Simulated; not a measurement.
Program: an electronic-structure code. Geometries: PBE0-D4/def2-TZVP. ΔE: electronic, gas phase. CCSD(T)/CBS is the MP2 limit (def2-TZVPP, def2-QZVPP) plus CCSD(T) − MP2 in def2-TZVPP, frozen cores. Functionals use def2-TZVPP. B3LYP here is the variant with VWN-RPA as its local correlation; programs differ in this. Elements past krypton have def2 core potentials. For Sn outer-core shells are correlated without core-valence functions, which leaves a few kJ/mol of doubt a bond. Each species was taken in one conformer, which may not be the lowest.

Reaction (cleavage of the Si–Sn bond): `[F][Sn]([SiH3])([Cl])[Cl]` + `CC(C)S` → `CC(C)S[SiH3]` + `[F][SnH]([Cl])[Cl]`

```tsv
level	ΔE (kJ/mol)
B3LYP-D4	-4.2
PBE	0.0
PBE0	-4.5
HF/CBS(def2)	-12.3
```

(1) What does CCSD(T)/CBS give? (An estimate is asked.)

Largest T1 diagnostic among the species: 0.013.

Answers

(1) The calculation gave: -8.8 kJ/mol. The listed levels differ from it by 4.6, 8.8, 4.3, -3.5 kJ/mol.

The D4 term adds −3.6 kJ/mol with B3LYP and −1.8 kJ/mol with PBE0; it sums over pairs of atoms, weighted by their polarisabilities, and B3LYP, whose exchange is more repulsive, gets the larger term. From PBE to PBE0 (25 % exact exchange), in def2-TZVPP and without D4, ΔE moves by −4.5 kJ/mol.

CCSD(T)/CBS has its own doubt, a few kJ/mol and more with outer-core shells, so smaller differences from it don't rank the levels.

Wall-clock times of runs on species here (5 to 15 atoms): PBE0-D4/def2-TZVPP single point (4 runs), 1.8 to 3.7 s each on 2 to 4 threads, plus one NVIDIA H100 GPU for one of the runs; PBE0-D4/def2-TZVP vibrational analysis (3 runs), 93 s to 2.1 min each on 2 to 4 threads. The processor was AMD EPYC 7R13 (where recorded). Some hosts and some GPUs were shared, and the program was a development build.
